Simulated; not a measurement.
Isoelectronic series with 65 electrons, each ion in its NIST ground configuration. All-electron calculation, scalar-relativistic Kohn-Sham, PBE, spin-unpolarised, spherical densities, finite nucleus; Fermi nuclear charge, rms radius of each element as measured or else 0.836 A^(1/3) + 0.57 fm. Program: a radial shooting solver on a logarithmic mesh with Libxc functionals. Total energies (hartree) and mean radii <r> (bohr):

| ion | configuration | E (hartree) | 5p | 5s |
|---|---|---|---|---|
| Pb17+ | [Kr] 4d10 4f14 5s2 5p3 | -20775.3031 | 0.8672 | 0.7942 |
| Po19+ | [Kr] 4d10 4f14 5s2 5p3 | -22054.2845 | 0.8205 | 0.7533 |
| Rn21+ | [Kr] 4d10 4f14 5s2 5p3 | -23380.8292 | 0.7789 | 0.7161 |
| Ra23+ | [Kr] 4d10 4f14 5s2 5p3 | -24756.4792 | 0.7414 | 0.6823 |
| Th25+ | [Kr] 4d10 4f14 5s2 5p3 | -26182.1610 | 0.7075 | 0.6513 |
| U27+ | [Kr] 4d10 4f14 5s2 5p3 | -27659.2727 | 0.6766 | 0.6228 |
| Pu29+ | [Kr] 4d10 4f14 5s2 5p3 | -29189.4895 | 0.6484 | 0.5964 |
| Cm31+ | [Kr] 4d10 4f14 5s2 5p3 | -30775.0474 | 0.6224 | 0.5719 |
| Cf33+ | [Kr] 4d10 4f14 5s2 5p3 | -32416.4327 | 0.5984 | 0.5491 |
| Fm35+ | [Kr] 4d10 4f14 5s2 5p3 | -34116.0250 | 0.5761 | 0.5278 |
| No37+ | [Kr] 4d10 4f14 5s2 5p3 | -35876.3327 | 0.5554 | 0.5077 |

Cost: 11 timed runs behind this took 0.18 to 0.19 s of wall time each (median 0.18 s), on one thread (processor not recorded).
